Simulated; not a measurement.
Born–Oppenheimer molecular dynamics of BH10NOSi3 (16 atoms, charge 0, multiplicity 1). It goes on from the last frame of an earlier run, with new velocities.

Theory: RKS PBE-D4/STO-3G.

* ensemble: NVE (velocity Verlet)
* time step: 1 fs
* steps asked: 250
* starting velocities drawn for: 50 K
* masses: H 2.014 u
* seed: 99393

First frame:

```xyz
16
Properties=species:S:1:pos:R:3
B -1.354 -1.693 0.999
Si -0.440 -0.900 -0.521
Si 1.768 -1.327 -0.381
Si -0.487 1.422 -0.491
N 0.642 2.240 0.619
O -2.046 2.036 -0.027
H -0.956 -1.551 2.084
H -2.483 -2.033 0.871
H -0.923 -1.197 -1.858
H 2.377 -2.677 -0.523
H 2.271 -0.741 0.882
H 2.432 -0.548 -1.352
H -0.067 1.765 -1.869
H 0.439 1.993 1.631
H 1.571 1.709 0.468
H -2.614 1.947 -0.890
```

(1) What does the run give?

(2) What happens to the structure?

(3) How do temperature and energy run in time?

## Answers

(1) All steps were run.

- steps done: 250
- time covered: 250 fs
- mean temperature over the second half: 108 K
- spread of the potential energy over the second half: 2.2 meV per atom
- mean potential energy of the second half above the start: -6.6 meV per atom

The conserved energy stayed within 0.13 meV per atom of its start (net change -0.082 meV per atom), so the integration is sound. The kinetic energy rose, since the run started high on the potential surface and went downhill. A run of 0.25 ps of so small a system gives no equilibrium averages. Limits of this set-up: minimal basis.

(2) The same pairs are bonded in the first frame and the last. Pairs count as bonded within 1.25 times the sum of covalent radii (0.12 Å more for H–H). This is one draw of velocities; another would differ in detail.

(3) 
```json
{"time (fs)": "0", "T (K)": "50", "potential energy less start (eV)": "0.000", "conserved less start (meV/atom)": "0.00"}
{"time (fs)": "8", "T (K)": "111", "potential energy less start (eV)": "-0.111", "conserved less start (meV/atom)": "-0.04"}
{"time (fs)": "16", "T (K)": "101", "potential energy less start (eV)": "-0.093", "conserved less start (meV/atom)": "-0.03"}
{"time (fs)": "24", "T (K)": "71", "potential energy less start (eV)": "-0.039", "conserved less start (meV/atom)": "-0.03"}
{"time (fs)": "32", "T (K)": "120", "potential energy less start (eV)": "-0.128", "conserved less start (meV/atom)": "-0.08"}
{"time (fs)": "40", "T (K)": "102", "potential energy less start (eV)": "-0.095", "conserved less start (meV/atom)": "-0.07"}
{"time (fs)": "48", "T (K)": "101", "potential energy less start (eV)": "-0.095", "conserved less start (meV/atom)": "-0.10"}
{"time (fs)": "56", "T (K)": "135", "potential energy less start (eV)": "-0.156", "conserved less start (meV/atom)": "-0.11"}
{"time (fs)": "64", "T (K)": "123", "potential energy less start (eV)": "-0.134", "conserved less start (meV/atom)": "-0.10"}
{"time (fs)": "72", "T (K)": "97", "potential energy less start (eV)": "-0.086", "conserved less start (meV/atom)": "-0.09"}
{"time (fs)": "80", "T (K)": "98", "potential energy less start (eV)": "-0.088", "conserved less start (meV/atom)": "-0.03"}
{"time (fs)": "88", "T (K)": "106", "potential energy less start (eV)": "-0.102", "conserved less start (meV/atom)": "-0.02"}
{"time (fs)": "96", "T (K)": "78", "potential energy less start (eV)": "-0.052", "conserved less start (meV/atom)": "0.00"}
{"time (fs)": "104", "T (K)": "87", "potential energy less start (eV)": "-0.066", "conserved less start (meV/atom)": "0.00"}
{"time (fs)": "112", "T (K)": "89", "potential energy less start (eV)": "-0.071", "conserved less start (meV/atom)": "0.00"}
{"time (fs)": "120", "T (K)": "118", "potential energy less start (eV)": "-0.125", "conserved less start (meV/atom)": "-0.07"}
{"time (fs)": "128", "T (K)": "121", "potential energy less start (eV)": "-0.130", "conserved less start (meV/atom)": "-0.08"}
{"time (fs)": "136", "T (K)": "137", "potential energy less start (eV)": "-0.158", "conserved less start (meV/atom)": "-0.11"}
{"time (fs)": "144", "T (K)": "124", "potential energy less start (eV)": "-0.136", "conserved less start (meV/atom)": "-0.12"}
{"time (fs)": "152", "T (K)": "113", "potential energy less start (eV)": "-0.115", "conserved less start (meV/atom)": "-0.09"}
{"time (fs)": "160", "T (K)": "149", "potential energy less start (eV)": "-0.180", "conserved less start (meV/atom)": "-0.08"}
{"time (fs)": "168", "T (K)": "95", "potential energy less start (eV)": "-0.082", "conserved less start (meV/atom)": "-0.02"}
{"time (fs)": "176", "T (K)": "64", "potential energy less start (eV)": "-0.025", "conserved less start (meV/atom)": "0.02"}
{"time (fs)": "184", "T (K)": "104", "potential energy less start (eV)": "-0.098", "conserved less start (meV/atom)": "-0.01"}
{"time (fs)": "192", "T (K)": "87", "potential energy less start (eV)": "-0.067", "conserved less start (meV/atom)": "0.02"}
{"time (fs)": "200", "T (K)": "96", "potential energy less start (eV)": "-0.083", "conserved less start (meV/atom)": "0.00"}
{"time (fs)": "208", "T (K)": "108", "potential energy less start (eV)": "-0.107", "conserved less start (meV/atom)": "-0.06"}
{"time (fs)": "216", "T (K)": "99", "potential energy less start (eV)": "-0.091", "conserved less start (meV/atom)": "-0.06"}
{"time (fs)": "224", "T (K)": "104", "potential energy less start (eV)": "-0.099", "conserved less start (meV/atom)": "-0.08"}
{"time (fs)": "232", "T (K)": "155", "potential energy less start (eV)": "-0.191", "conserved less start (meV/atom)": "-0.12"}
{"time (fs)": "240", "T (K)": "105", "potential energy less start (eV)": "-0.100", "conserved less start (meV/atom)": "-0.06"}
{"time (fs)": "248", "T (K)": "98", "potential energy less start (eV)": "-0.088", "conserved less start (meV/atom)": "-0.07"}
```

Run time: 6.9 min on 1 thread of Intel(R) Xeon(R) 6975P-C (Granite Rapids) (shared host), peak memory 0.11 GiB.
